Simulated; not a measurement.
Charge is removed step by step from the 7p level of neutral livermorium, starting from [Rn] 5f14 6d10 7s2 7p4. Method: scalar-relativistic Kohn-Sham, r2SCAN, spin-unpolarised, spherical densities, finite nucleus; meta-GGA in the generalised Kohn-Sham scheme; Fermi nuclear charge, rms radius 6.12 fm (estimated from 0.836 A^(1/3) + 0.57 fm); computed with a radial shooting solver on a logarithmic mesh with Libxc functionals.

| removed (e) | E - E(0) (eV) | eigenvalue (eV) | E minus straight line (eV) |
|---|---|---|---|
| 0 | 0.000 | -5.359 | 0.000 |
| 0.25 | 1.539 | -6.971 | -0.629 |
| 0.5 | 3.488 | -8.642 | -0.847 |
| 0.75 | 5.861 | -10.364 | -0.642 |
| 1 | 8.670 | -12.133 | 0.000 |

Removing the whole electron costs 8.670 eV by Delta-SCF, against 5.359 eV from minus the eigenvalue at the starting occupation. Slater's transition state (half an electron removed) gives 8.642 eV. Integrating minus the eigenvalue over the occupation (Janak's theorem) gives 8.676 eV. In this scalar-relativistic scheme the density is built from large components alone, so the theorem holds only approximately. The mean slope of the eigenvalue, de/dn, is 6.77 eV per electron.

Cost: 5 timed runs behind this took 0.15 s of wall time each, on one thread (processor not recorded).
